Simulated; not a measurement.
Input:

Input:
```yaml
crystal:
  periodic: [false, false, false]
  atoms:
    - {symbol: C, position_ang: [2.50816554, -0.19319897, 0.04710574]}
    - {symbol: C, position_ang: [1.13015895, -0.77633961, -0.17599021]}
    - {symbol: C, position_ang: [0.06625295, 0.04601979, -0.26577777]}
    - {symbol: C, position_ang: [0.03361950, 1.57137540, -0.19857788]}
    - {symbol: C, position_ang: [-1.31964331, -0.55133792, -0.44511142]}
    - {symbol: C, position_ang: [-2.17956736, -0.52491130, 0.82789127]}
    - {symbol: H, position_ang: [2.93153336, -0.58700177, 0.98177660]}
    - {symbol: H, position_ang: [3.19548690, -0.53497966, -0.73929011]}
    - {symbol: H, position_ang: [2.62192210, 0.91625286, 0.09952466]}
    - {symbol: H, position_ang: [-0.41336947, 2.00747596, -1.10620179]}
    - {symbol: H, position_ang: [1.03140349, 2.00055135, -0.08887362]}
    - {symbol: H, position_ang: [-0.57021395, 1.94828076, 0.64034001]}
    - {symbol: H, position_ang: [-1.87478179, -0.03162790, -1.24630142]}
    - {symbol: H, position_ang: [-1.18096594, -1.58928177, -0.75652625]}
    - {symbol: H, position_ang: [-2.32884773, 0.49585476, 1.19301185]}
    - {symbol: H, position_ang: [-1.67410883, -1.08904923, 1.61624367]}
    - {symbol: H, position_ang: [-3.17197554, -0.96611977, 0.66905782]}
basis:
  gaussian:
    orbitals: def2-TZVPD
hamiltonian:
  xc: {name: PBE}
total_charge: -1
output: {forces: true}
```

Which total energy does the run end on?

-234.93774 Eh (PBE/def2-TZVPD). The basis has 321 functions.

It need not be the lowest isomer of its formula. Whether it binds its extra electron was not tested at this geometry.
